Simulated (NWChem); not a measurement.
|  | SMILES | formula | geometry optimised at |
|---|---|---|---|
| A | [Sb]([Cl])([OH])[OH] | SbH2O2Cl | PBE0/def2-SVP |
| B | [OH][In]([OH])[Cl] | InH2O2Cl | PBE0/def2-SVP |
| C | [F][Sc]([F])[OH] | ScHOF2 | PBE0/def2-SVP |
| D | [OH][Sb]([F])[F] | SbHOF2 | PBE0/def2-SVP |

Question: Rank by static isotropic polarisability, lowest first, as NWChem gives it at CAM-B3LYP/def2-SVPD; def2 core potentials past Kr. Flexible species stand in one conformer each, which need not be the lowest.

Answer: C (32.5 bohr³), D (41.5 bohr³), B (56.0 bohr³), A (62.7 bohr³)
